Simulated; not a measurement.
A set of 12 reactions (isomerisation), with CCSD(T)/CBS values in kJ/mol:

```
                               reaction      ΔE
        `C1=N[SiH2]C1` → `[SiH3]C1=NC1`   138.0
               `C=COC(=C)N` → `COCCC#N`   -53.6
              `O=CCOCF` → `O/C=C(/O)CF`    13.0
`OC[SiH](O)[SiH3]` → `C[SiH](O)[SiH2]O`  -197.2
       `C[SiH](S)CCl` → `C[Si](C)(S)Cl`  -184.4
 `OC[SiH](O)[SiH3]` → `O[SiH2]C[SiH2]O`  -234.3
                    `BOCCC` → `BC(O)CC`   143.9
          `CC(=N)C(C)=O` → `CN/C=C/C=O`    48.7
            `C=CCOC=O` → `CC(=O)/C=C\O`   -49.3
          `[SiH3]C1BN1` → `CN1B[SiH2]1`   -74.7
            `CC(=N)C(C)=O` → `CCN=C=CO`   160.1
          `C[C](F)CF`• → `[CH2]CC(F)F`•   -14.9
```

Calculated with an electronic-structure code (gas phase, PBE0-D4/def2-TZVP geometries, no zero-point term in ΔE). CCSD(T)/CBS adds triple-zeta CCSD(T) − MP2 to the extrapolated MP2 energy (def2 sets, frozen cores). Double bonds are as drawn, so ΔE can hold a change between cis and trans. DFT in def2-TZVPP. B3LYP here is the variant with VWN-RPA as its local correlation; programs differ in this. Open shells (•) are unrestricted, without spin–orbit coupling. One conformer a species, not always the lowest. Close contacts that the SMILES don't draw, and that count in the energies: O···B 1.67 Å in `BC(O)CC`.

(1) Give the mean, mean absolute and largest difference (level minus CCSD(T)/CBS, kJ/mol) for: PBE-D4, B3LYP-D4, ωB97X-V, PBE, r2SCAN, B3LYP, SCS-MP2/def2-TZVPP, CCSD/def2-TZVPP, CCSD(T)/def2-TZVPP, MP2/def2-QZVPP, SCS-MP2/def2-QZVPP, HF/CBS(def2), MP2/CBS(def2), CCSD/CBS(def2). (Estimate.)

The largest T1 diagnostic in the set is 0.017, for `CC(=O)/C=C\O` (customary mark 0.02).

CCSD(T)/CBS is a level of theory with its own doubt, and the functionals carry their triple-zeta basis error, so these figures describe this set and don't rank the functionals.

Results:

(1) Computed: 
| level | mean | mean absolute | largest |
| --- | --- | --- | --- |
| PBE-D4 | 0.7 | 15.9 | 33.4 |
| B3LYP-D4 | 1.2 | 8.8 | -20.4 |
| ωB97X-V | 3.2 | 5.0 | 11.7 |
| PBE | 0.7 | 16.4 | 35.9 |
| r2SCAN | -1.7 | 9.0 | 23.3 |
| B3LYP | 1.2 | 10.3 | -24.9 |
| SCS-MP2/def2-TZVPP | -1.9 | 6.2 | -24.8 |
| CCSD/def2-TZVPP | 1.2 | 4.2 | -12.6 |
| CCSD(T)/def2-TZVPP | 0.6 | 3.3 | -9.1 |
| MP2/def2-QZVPP | -5.2 | 5.4 | -16.7 |
| SCS-MP2/def2-QZVPP | -2.2 | 5.6 | -19.4 |
| HF/CBS(def2) | 5.7 | 13.1 | 38.0 |
| MP2/CBS(def2) | -5.4 | 5.9 | -17.4 |
| CCSD/CBS(def2) | 0.7 | 2.3 | 6.2 |

Wall-clock times of runs on species here (9 to 14 atoms): PBE-D4/def2-TZVPP single point (22 runs), 0.95 to 3.8 s each on 2 to 4 threads, plus one NVIDIA H100 GPU for one of the runs; B3LYP-D4/def2-TZVPP single point (22 runs), 1.6 to 9 s each on 2 to 4 threads, plus one NVIDIA H100 GPU for one of the runs; PBE0-D4/def2-TZVP relaxation (22 runs), 8 to 71 s each on 2 to 4 threads, plus one NVIDIA H100 GPU for one of the runs; CCSD(T)/def2-TZVPP single point (22 runs), 11 s to 11 min each on 2 to 4 threads, plus one NVIDIA H100 GPU for one of the runs. They ran on various AMD EPYC, Arm Neoverse and Intel Xeon processors (where recorded). Some hosts and some GPUs were shared with other jobs. The program was a development build.
